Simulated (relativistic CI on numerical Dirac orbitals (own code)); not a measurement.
Db LXIX: sensitivity of the levels to the model

Base calculation: Dirac-Coulomb-Breit CI, orbitals from a KLI potential per configuration, a model potential for QED, unscaled Slater integrals.

Configurations in the expansion (outside the closed core [Ar] 3d10): 4s2.4p6.4d, 4s2.4p6.4f, 4s2.4p5.4d2, 4s2.4p5.4d.4f, 4s.4p6.4d2, 4s.4p6.4d.4f, 4s2.4p6.5s, 4s2.4p6.5p, 4p6.4d3, 4p5.4d4, 4p5.4d3.4f, 4s.4p6.4f2, 4s.4p5.4f3, 4p6.4f3. Double excitations out of closed p, d and f shells are left out; levels of such configurations are missing from the list, as are those of other unlisted configurations, and high levels can miss mixing partners.

Variants: (1) P86 correlation estimate; (2) one mean potential for all configurations. Shifts of the energy above 4s2.4p6.4d 2D_3/2, in eV, for the lowest level and the first level of each name with at least 55 % of one term (blank where a level changes its place among those of its configuration and J or its character, or is not in the variant):

```tsv
Level	Base	Δ(1)	Δ(2)
4s2.4p6.4d 2D_3/2	0.000	0.000	0.000
4s2.4p6.4d 2D_5/2	118.782	+0.001	+0.003
4s2.4p5.4d2 4D°_1/2	275.322	+0.239	-0.193
4s2.4p5.4d2 4G°_9/2	389.787	+0.240	-0.191
4s2.4p5.4d2 2H°_11/2	397.346	+0.240	-0.192
4s2.4p5.4d2 2G°_9/2	410.687	+0.240	-0.194
4s2.4p5.4d2 2P°_1/2	440.689	+0.240	-0.197
4s2.4p6.4f 2F°_5/2	469.095	+1.344	-0.293
4s2.4p6.4f 2F°_7/2	479.503	+1.800	-0.328
4s2.4p5.4d2 4G°_11/2	507.863	+0.240	-0.190
4s2.4p5.4d.4f 4G_5/2	699.617	+2.299	-0.522
4s2.4p5.4d.4f 4D_1/2	716.481	+2.298	-0.525
```

At this charge energies of transitions that change n are usually good to better than 1 %, and those within a shell (Δn = 0) to a few per cent.

Ionisation energy from the two ground configurations alone: base 4896.75 eV; P86 correlation estimate 4898.76 eV. The NIST ASD value (theoretical) is 4900 eV.

LS names give the leading component of a level, which can be under half, so a name can repeat, a term be missing and a line seem to break the LS rules.

Time and hardware: 3 timed runs behind this took 1.2 to 1.4 s of wall time each, on one thread of Arm Neoverse V2. The hosts were shared, so the times are rough.
